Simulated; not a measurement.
Reaction (ligand exchange at the Si–C bond): `N[SiH2]C(N)[SiH3]` + `[OH][SbH2]` → `[SiH3][O][SbH2]` + `NC[SiH2]N`

Calculated with an electronic-structure code (gas phase, PBE0-D4/def2-TZVP geometries, no zero-point term in ΔE). CBS: MP2 limit from def2 TZ/QZ plus the TZ coupled-cluster correction, frozen cores. Functionals use def2-TZVPP. B3LYP here is the variant with VWN-RPA as its local correlation; programs differ in this. def2 core potentials past Kr. For Sb outer-core shells are correlated without core-valence functions, which leaves a few kJ/mol of doubt a bond. Each species was taken in one conformer, which may not be the lowest.

**Question.** Is it downhill or uphill in electronic energy at CCSD(T)/CBS, and by how much? (An estimate is asked.)

**Answer.** The program gave: Downhill: ΔE = -25.3 kcal/mol.

**Question.** What do these levels give: PBE-D4, r2SCAN-D4, B3LYP-D4, PBE, r2SCAN, PBE0, B3LYP, MP2/def2-TZVPP, HF/def2-QZVPP, MP2/def2-QZVPP, HF/CBS(def2), CCSD/CBS(def2)? (Best estimate.)

**Answer.** The calculation gave: PBE-D4 -21.0, r2SCAN-D4 -24.3, B3LYP-D4 -25.7, PBE -21.7, r2SCAN -24.5, PBE0 -23.6, B3LYP -26.8, MP2/def2-TZVPP -25.9, HF/def2-QZVPP -33.1, MP2/def2-QZVPP -25.9, HF/CBS(def2) -33.2, CCSD/CBS(def2) -26.5 kcal/mol.

Largest T1 diagnostic among the species: 0.014.

From PBE to PBE0 (25 % exact exchange), in def2-TZVPP and without D4, ΔE moves by −2.0 kcal/mol. The D4 term adds +1.1 kcal/mol with B3LYP and +0.6 kcal/mol with PBE0; it sums over pairs of atoms, weighted by their polarisabilities, and B3LYP, whose exchange is more repulsive, gets the larger term. In def2-TZVPP, CCSD(T) changes the Hartree–Fock value by +7.2 kcal/mol (the triples alone add +1.2 kcal/mol) and MP2 changes it by +6.8 kcal/mol.

Wall times of runs on species here (5 to 15 atoms): PBE-D4/def2-TZVPP single point (4 runs), 1.2 to 6.5 s each on 2 to 4 threads, plus one NVIDIA H100 GPU for one of the runs; PBE0-D4/def2-TZVP vibrational analysis (2 runs), 27 to 90 s each on 2 threads. They ran on various AMD EPYC and Arm Neoverse processors. The hosts and some GPUs were shared, and the program was a development build.
